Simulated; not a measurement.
Species: Ra23+. Configuration: [Kr] 4d10 4f14 5s2 5p3.

All-electron calculation, scalar-relativistic Kohn-Sham, LB94 model potential, spin-polarised, spherical densities, finite nucleus; open shells are filled with parallel spins first (spin-orbit coupling, left out, can overturn this in heavy ions); Fermi nuclear charge, rms radius 5.7211 fm. Program: a radial shooting solver on a logarithmic mesh with Libxc functionals.

Energy parts (eV):
part                   energy
kinetic             780422.67
electron-nucleus  -1659094.75
Hartree             216283.01
(The LB94 potential has no energy functional, so no total or exchange-correlation energy is given.)

Orbitals (lengths in bohr, moments of r in powers of bohr; r(90%) holds 90 % of the orbital's charge):
\begin{tabular}{lrrrrrr}
orbital & occ. & eigenvalue (eV) & r(90%) & <1/r> & <r^2> & <r> \\ \hline
1s up & 1 & -105031.1 & 0.0268 & 113.6 & 0.0002955 & 0.01455 \\
1s down & 1 & -105031.0 & 0.0268 & 113.6 & 0.0002955 & 0.01455 \\
2s up & 1 & -19798.09 & 0.0952 & 26.76 & 0.004436 & 0.06110 \\
2s down & 1 & -19797.57 & 0.0952 & 26.76 & 0.004436 & 0.06110 \\
2p up & 3 & -16788.13 & 0.0920 & 22.88 & 0.003879 & 0.05628 \\
2p down & 3 & -16787.38 & 0.0920 & 22.87 & 0.003879 & 0.05628 \\
3s up & 1 & -5341.652 & 0.231 & 9.897 & 0.02839 & 0.1575 \\
3s down & 1 & -5341.062 & 0.231 & 9.897 & 0.02839 & 0.1575 \\
3p up & 3 & -4495.282 & 0.240 & 8.797 & 0.02993 & 0.1606 \\
3p down & 3 & -4494.709 & 0.240 & 8.796 & 0.02993 & 0.1606 \\
3d up & 5 & -3708.968 & 0.225 & 8.209 & 0.02482 & 0.1457 \\
3d down & 5 & -3708.501 & 0.225 & 8.209 & 0.02482 & 0.1457 \\
4s up & 1 & -1723.506 & 0.489 & 4.310 & 0.1322 & 0.3425 \\
4s down & 1 & -1722.899 & 0.490 & 4.307 & 0.1324 & 0.3427 \\
4p up & 3 & -1445.754 & 0.528 & 3.838 & 0.1521 & 0.3662 \\
4p down & 3 & -1445.456 & 0.529 & 3.833 & 0.1524 & 0.3666 \\
4d up & 5 & -1148.413 & 0.561 & 3.482 & 0.1654 & 0.3795 \\
4d down & 5 & -1148.408 & 0.561 & 3.477 & 0.1658 & 0.3799 \\
4f up & 7 & -827.3549 & 0.582 & 3.160 & 0.1648 & 0.3758 \\
4f down & 7 & -827.4149 & 0.583 & 3.156 & 0.1653 & 0.3764 \\
5s up & 1 & -757.7678 & 0.953 & 2.060 & 0.5176 & 0.6819 \\
5s down & 1 & -758.2130 & 0.949 & 2.072 & 0.5137 & 0.6792 \\
5p up & 3 & -661.9345 & 1.04 & 1.850 & 0.6131 & 0.7414 \\
5p down & 0 & -661.4327 & 1.03 & 1.864 & 0.6077 & 0.7379 \\
5d up & 0 & -552.3475 & 1.15 & 1.654 & 0.7363 & 0.8102 \\
5d down & 0 & -550.9795 & 1.14 & 1.667 & 0.7295 & 0.8060 \\
6s up & 0 & -435.7133 & 1.59 & 1.215 & 1.480 & 1.154 \\
6s down & 0 & -433.5703 & 1.59 & 1.209 & 1.485 & 1.156 \\
\end{tabular}

The highest occupied level is 5p up at -661.93 eV. Summed over all electrons, <r^2> = 8.533 bohr^2, which gives a Langevin (diamagnetic) susceptibility term of -6.76 x 10^-6 cm^3/mol. The spin density at the nucleus is -39.81 e/bohr^3 (1s -18.57, 2s 19.89, 3s 11.29, 4s 22.79, 5s -75.21). The density falls to 0.001 e/bohr^3 at r = 1.60 bohr. Spin moment in Bohr magnetons: 3. The electron density at the nucleus is 4.855e+06 e/bohr^3 (large components only).

Cost: the run behind this took 0.47 s (wall time) on one thread (processor not recorded).
